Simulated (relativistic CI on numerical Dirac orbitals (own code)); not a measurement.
Inner-shell lines of Sn²⁸⁺

Calculated at this level of theory: Dirac-Coulomb-Breit CI, orbitals from a KLI potential per configuration, model QED, valence Slater integrals scaled by 0.85 (own radial code, finite nucleus).

Configuration list (outside the closed core 1s2 2p6 3s2 3p6): 2s²3d⁴, 2s3d⁴4p. Levels of other configurations are missing.

The table holds the strongest lines. The upper levels have an inner-shell vacancy. Auger decay, open to those above the ionisation limit, is not computed, and radiative decays to configurations outside the model are missing too. Absolute energies can be off by a few tenths of a per cent, and at this charge the scaling can make term splittings too narrow, so close lines can change order. LS names give the leading component, which can be well under half, for lower levels too. Brackets number the levels in order of energy.

```tsv
λ (Å)	Upper	Lower	A (s⁻¹)	gA (s⁻¹)
2.59063	2s3d⁴4p ⁵F°5 [43]	2s²3d⁴ ⁵D4 [5]	1.09e+13	1.20e+14
2.58923	2s3d⁴4p ⁵I°6 [61]	2s²3d⁴ ³H5 [10]	8.99e+12	1.17e+14
2.5888	2s3d⁴4p ³I°7 [72]	2s²3d⁴ ³H6 [12]	1.22e+13	1.82e+14
2.57986	2s3d⁴4p ³I°7 [154]	2s²3d⁴ ³H6 [12]	7.55e+12	1.13e+14
2.57984	2s3d⁴4p ⁵D°3 [94]	2s²3d⁴ ⁵D4 [5]	1.64e+13	1.15e+14
2.5791	2s3d⁴4p ³H°5 [155]	2s²3d⁴ ³H5 [10]	1.41e+13	1.55e+14
2.57881	2s3d⁴4p ³H°6 [168]	2s²3d⁴ ³H6 [12]	1.55e+13	2.01e+14
2.57853	2s3d⁴4p ³I°7 [254]	2s²3d⁴ ¹I6 [20]	1.09e+13	1.63e+14
2.57797	2s3d⁴4p ³H°6 [265]	2s²3d⁴ ¹I6 [20]	1.44e+13	1.87e+14
2.57777	2s3d⁴4p ³G°4 [208]	2s²3d⁴ ³G4 [13]	1.30e+13	1.17e+14
2.57763	2s3d⁴4p ³F°4 [356]	2s²3d⁴ ¹G4 [31]	1.36e+13	1.23e+14
2.57757	2s3d⁴4p ⁵G°6 [174]	2s²3d⁴ ³H5 [10]	9.26e+12	1.20e+14
2.57683	2s3d⁴4p ¹H°5 [362]	2s²3d⁴ ¹G4 [31]	1.19e+13	1.31e+14
2.57634	2s3d⁴4p ⁵H°7 [209]	2s²3d⁴ ³H6 [12]	1.26e+13	1.89e+14
2.57602	2s3d⁴4p ³G°5 [288]	2s²3d⁴ ¹I6 [20]	1.38e+13	1.52e+14
2.57589	2s3d⁴4p ¹F°3 [368]	2s²3d⁴ ¹G4 [31]	1.73e+13	1.21e+14
2.57533	2s3d⁴4p ¹D°2 [390]	2s²3d⁴ ¹D2 [33]	2.31e+13	1.16e+14
2.57494	2s3d⁴4p ³H°6 [294]	2s²3d⁴ ³G5 [19]	1.17e+13	1.52e+14
2.5745	2s3d⁴4p ³I°7 [305]	2s²3d⁴ ¹I6 [20]	1.52e+13	2.28e+14
2.57434	2s3d⁴4p ⁵F°5 [274]	2s²3d⁴ ³F4 [16]	1.04e+13	1.14e+14
```

Cost: the calculation behind this took 1.1 s on one thread (processor not recorded).
